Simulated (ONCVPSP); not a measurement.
# Building the ONCV potential for Cd (LDA (Perdew-Wang 92), scalar-relativistic).

The input file (ONCVPSP 4.0.1):

```
# ATOM AND REFERENCE CONFIGURATION
# atsym  z   nc   nv     iexc    psfile
  Cd 48.00    8    1  -001012      upf
#
#   n    l    f
    1    0    2.00
    2    0    2.00
    2    1    6.00
    3    0    2.00
    3    1    6.00
    3    2   10.00
    4    0    2.00
    4    1    6.00
    4    2    9.00
#
# PSEUDOPOTENTIAL AND OPTIMIZATION
# lmax
    2
#
#   l,   rc,      ep,       ncon, nbas, qcut
    0    1.40    0.15    4    7    3.70
    1    1.30    0.05    4    9    7.20
    2    1.70    0.00    4    8   11.10
#
# LOCAL POTENTIAL
# lloc, lpopt,  rc(5),   dvloc0
    4    5    1.05    1.00
#
# VANDERBILT-KLEINMAN-BYLANDER PROJECTORs
# l, nproj, debl
    0    1    2.20
    1    1    2.90
    2    1    1.80
#
# MODEL CORE CHARGE
# icmod, fcfact, rcfact
    0    0.00    0.00
#
# LOG DERIVATIVE ANALYSIS
# epsh1, epsh2, depsh
   -3.00    5.00    0.02
#
# OUTPUT GRID
# rlmax, drl
    6.00    0.01
#
# TEST CONFIGURATIONS
# ncnf
    4
# nvcnf
#   n    l    f
    2
    4    2   10.00
    5    0    2.00
#
    2
    4    2   10.00
    5    0    1.00
#
    1
    4    2   10.00
#
    2
    4    2    9.00
    5    0    2.00
#
```

Command:

```bash
oncvpsp.x < Cd.dat > Cd.out
```

Resulting log (shortened: citation, most of the input echo, consistency checks and plot data are left out):

```
ONCVPSP  (Optimized Norm-Conservinng Vanderbilt PSeudopotential)
scalar-relativistic version 4.0.1

#   n    l    f        energy (Ha)
    1    0    2.00    -9.7495087E+02
    2    0    2.00    -1.4591054E+02
    2    1    6.00    -1.3114468E+02
    3    0    2.00    -2.8256087E+01
    3    1    6.00    -2.3412067E+01
    3    2   10.00    -1.5807698E+01
    4    0    2.00    -5.1973359E+00
    4    1    6.00    -3.7614710E+00
    4    2    9.00    -1.6926938E+00

Reference configufation results
  iterations    19
  all-electron total energy (Ha)   -5.58720807D+03

Begin loop to  construct optimized pseudo wave functions
and semi-local pseudopoentials for all angular momenta

WARNING wellstate: moderately localized bound state found for n= 5 l=  0
WARNING scattering state with energy  0.05000000
WARNING will be used for the first projector

   Wellstate for l =  0  n =  7
     eigenvalue =   0.0500
     asymptotic potential =   0.5500
     half-point radius =  6.0452

Calculating optimized projector #   1

 for l=   0

    Fraction of norm inside rc  0.023382
    Optimizing pswf for qcut=   3.71 a_B^-1,  ecut=   6.88 Ha

optimize: ERROR ps0norm > uunorm, code will stop
```

The run stopped because the continuity conditions at rc already need more norm inside rc than the all-electron wave has, so norm conservation cannot be met.

The run took about 0.26 s on one core of a shared server CPU.
